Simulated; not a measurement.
Geometry (Å), basis aug-cc-pVDZ:
```xyz
3

F     -1.06766     0.17829     0.08161
B      0.01285    -0.42598    -0.36383
O      1.19309     0.06566     0.13559
```

Output of a run of the program:

```
WARN dft: RAYON_NUM_THREADS=1 ignored (pool sized by the plan → 1); use --threads N
Functional definition: HF
integrals: 0.07 GiB planned
658 factors; integrals over basis functions are off by at most 2.9e-4 eV
mean field: 0.13 GiB planned
mean field evaluation 1: about -5412.5005 eV, gradient 1.8e1 eV
mean field evaluation 2: about -5412.5019 eV, gradient 1.8e1 eV
mean field evaluation 4: about -5414.7273 eV, gradient 3.4e0 eV
mean field evaluation 8: about -5414.9012 eV, gradient 2.6e-1 eV
mean field evaluation 16: about -5412.4974 eV, gradient 1.8e1 eV
mean field evaluation 32: about -5414.3883 eV, gradient 2.7e-6 eV
mean field evaluation 64: about -5413.6658 eV, gradient 5.9e0 eV
mean field evaluation 96: about -5411.8630 eV, gradient 1.6e0 eV
mean field evaluation 128: about -5411.7992 eV, gradient 2.3e0 eV
mean field -5414.90567567 eV, -198.9941132261 hartree, gradient 1.7e-6 eV, S^2 2.007296; 7 other end points of the search recorded, 0 dependent functions left out
determinant -5414.90567567 eV, -198.9941132261 hartree, with singles and doubles -5426.39108252 eV, -199.4161941425 hartree
determinant -5414.38829139 eV, -198.9750997042 hartree, with singles and doubles -5425.83574733 eV, -199.3957859510 hartree
determinant -5411.86503852 eV, -198.8823718718 hartree, with singles and doubles -5423.47224150 eV, -199.3089287136 hartree
3 core orbitals not correlated
reference -5414.90567567 eV, -198.9941132261 hartree; 9, 7 occupied and 57, 59 virtual orbitals, 658 factors
densities: 0.43 GiB planned
second order -11.03454291 eV of doubles, -0.00000000 eV of singles
coupled cluster: 0.32 GiB planned
cycle   1  -11.47850182 eV  change   -3.8e-1 eV  update   3.3e-2
cycle   2  -11.52063433 eV  change   -4.2e-2 eV  update   9.0e-3
cycle   3  -11.52526167 eV  change   -4.6e-3 eV  update   5.4e-3
cycle   4  -11.52876726 eV  change   -3.5e-3 eV  update   2.0e-3
cycle   5  -11.52960444 eV  change   -8.4e-4 eV  update   1.3e-3
cycle   6  -11.53047263 eV  change   -8.7e-4 eV  update   7.9e-4
cycle   7  -11.53086306 eV  change   -3.9e-4 eV  update   5.3e-4
cycle   8  -11.53089760 eV  change   -3.5e-5 eV  update   3.1e-4
cycle   9  -11.53085283 eV  change    4.5e-5 eV  update   1.6e-4
cycle  10  -11.53079618 eV  change    5.7e-5 eV  update   8.0e-5
cycle  11  -11.53077503 eV  change    2.1e-5 eV  update   3.8e-5
cycle  12  -11.53076169 eV  change    1.3e-5 eV  update   1.7e-5
cycle  13  -11.53076339 eV  change   -1.7e-6 eV  update   6.5e-6
cycle  14  -11.53076158 eV  change    1.8e-6 eV  update   2.7e-6
cycle  15  -11.53076170 eV  change   -1.2e-7 eV  update   1.2e-6
cycle  16  -11.53076147 eV  change    2.3e-7 eV  update   5.2e-7
cycle  17  -11.53076153 eV  change   -6.8e-8 eV  update   2.7e-7
cycle  18  -11.53076162 eV  change   -8.1e-8 eV  update   1.5e-7
perturbative correction -0.30778379 eV, -0.0113108458 hartree
the calculation of the forces begins
Total energy: -5426.74422108 eV, -199.4291717454 hartree
Atom 0 at    -1.067665     0.178292     0.081605 Å, force    -1.176583     0.630535     0.461526 eV/Å
Atom 1 at     0.012850    -0.425979    -0.363827 Å, force     0.330826    -0.957701    -0.797880 eV/Å
Atom 2 at     1.193091     0.065659     0.135586 Å, force     0.845757     0.327166     0.336355 eV/Å
Dipole moment:     0.001656    -0.083281    -0.071187 e Å
```

Write an input that produces this run.

Several could match; the one computed here: 
Input:
```yaml
crystal:
  periodic: [false, false, false]
  atoms:
    - {symbol: F, position_ang: [-1.06766455, 0.17829164, 0.08160524]}
    - {symbol: B, position_ang: [0.01285037, -0.42597947, -0.36382718]}
    - {symbol: O, position_ang: [1.19309114, 0.06565907, 0.13558608]}
basis:
  gaussian:
    orbitals: aug-cc-pVDZ
magnetization: {spin_polarized: true, initial_magnetization: 2}
correlation: {method: ccsd_t, electrons: outside_noble_gas}
output: {forces: true}
```
